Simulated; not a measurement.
# An elementary step

Start structure (CH6Ge, closed shell), relaxed at PBE0-D4/def2-TZVP:

```
8
angstrom
Ge -1.6662 0.7298 0.2701
H 0.2242 -0.5417 0.4074
C 1.0748 0.0009 -0.0371
H -1.8878 -0.6465 1.0491
H -1.8363 -0.0106 -1.1307
H 1.6505 0.4698 0.7576
H 0.7724 0.7541 -0.7657
H 1.6684 -0.7558 -0.5508
```

The step: GeH₂ + CH₄ → CH₄Ge ([CH3][GeH]) + H₂; bonds formed: Ge1–C3, H2–H4; bonds broken: Ge1–H4, H2–C3. Program: an electronic-structure code. Basis: def2-TZVPP and def2-QZVPP. Cores are frozen in the correlated methods. Filled d shells of the heavier atoms are correlated. The def2 sets are not built for correlating such inner shells, so the correlated values are less sure here. Extrapolation: Hartree–Fock as exp(−7.88 √X), correlation as X^−2.97. Energies below are by CCSD(T) at an estimated basis limit (MP2 extrapolated from triple and quadruple zeta, plus CCSD(T) − MP2 in triple zeta).

Question: What are the electronic barrier and the energy of the step, from the start structure to the end structure? (Judge from chemistry; the value comes from the calculation.)

Answer: Computed: Barrier 1.211 eV; step energy 0.357 eV (uphill); reverse barrier, their difference, 0.855 eV. Barrier and step energy count from the start structure, the reverse barrier from the end structure.

The saddle point: One imaginary mode of 1302i cm⁻¹.
```csv
pair,start (Å),saddle (Å),end (Å)
Ge1–C3,2.85,2.22,2.00
H2–H4,2.21,1.05,0.78
Ge1–H4,1.60,1.72,2.05
H2–C3,1.10,1.52,2.81
```

Zero-point energy (harmonic, PBE0-D4): ZPE is 1.593 eV at the start and 1.538 eV at the saddle, so the barrier goes from 1.211 to 1.156 eV.

No T1 diagnostic of these runs exceeds 0.012.

Labels in which every atom is bracketed show which atoms are joined, not bond orders.

For scale, one of the runs: CCSD(T)/def2-TZVPP, 163 basis functions, launched by `dft run in.yaml --threads 2 --pin off --events-out ev --progress --plain --max-ram 4352MiB`. Time: 36 s of wall clock on 2 CPU threads of an Arm Neoverse V1; the host was shared. Peak host memory: 1.2 GiB.
